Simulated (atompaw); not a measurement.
## Pseudopotential generation for Se (Z = 34): PAW (atompaw), LDA (PW92), scalar-relativistic.

Input for atompaw 4.2.0.5:

```
Se 34
LDA-PW scalarrelativistic loggrid 1500 logderivrange -18 5 576
4 4 3 0 0 0
4 0 1
4 1 5
0 0 0
c
c
v
v
c
v
v
v
2
1.05 0.90 0.75 0.75
n
n
y
-3.7
n
bloechl sinc
3 0.5 troulliermartins
PWSCFOUT
UPFDX 0.0125d0 UPFXMIN -7.d0 UPFZMESH 34.d0
END
```

Command:

```bash
atompaw < Se.input > Se.log
```

Output (summary file):

```
[... start of the log left out ...]

 Radial integration grid is logarithmic
 r0 =   2.4881001E-04 h =   8.4595402E-03   n =      1500 rmax =   8.0000000E+01

 Scalar relativistic calculation

 SCatom converged in   2 iterations
   nz     =  34.00
   delta  =       3.166166170711E-17

 Valence Electron Orbital energies:
  n  l      occupancy      energy
   3  0      2.0000000E+00 -1.5748920E+01
   4  0      1.0000000E+00 -1.3461857E+00
   3  1      6.0000000E+00 -1.1341120E+01
   4  1      5.0000000E+00 -5.3376408E-01
   3  2      1.0000000E+01 -4.0392085E+00

 Total energy
   Total                    :    -4852.77452349724263
   Valence                  :     -849.13504707329787

 PAW parameters:
       lmax =            2
         rc =    1.0518059572119771
        irc =          988
   rc_shape =   0.90320838207431431
    rc_vloc =   0.74978541952884559
    rc_core =   0.74978541952884559

iter nodes cp cpmin cpmax 999 1 1.5812139E+01 1.4924443E+01 1.0000000E+02
iter nodes del 999 1 -0.14784888279103517
bsolv iter cp 1000 15.664289957124184
iter nodes cp cpmin cpmax 1000 1 1.5664290E+01 1.4924443E+01 1.0000000E+02
iter nodes del 1000 1 -0.28294383508428300
terminating projector 1000
```

The run stopped because the iteration for the Blöchl projector did not settle.

The run took about 8.4 s on one core of a shared server CPU.
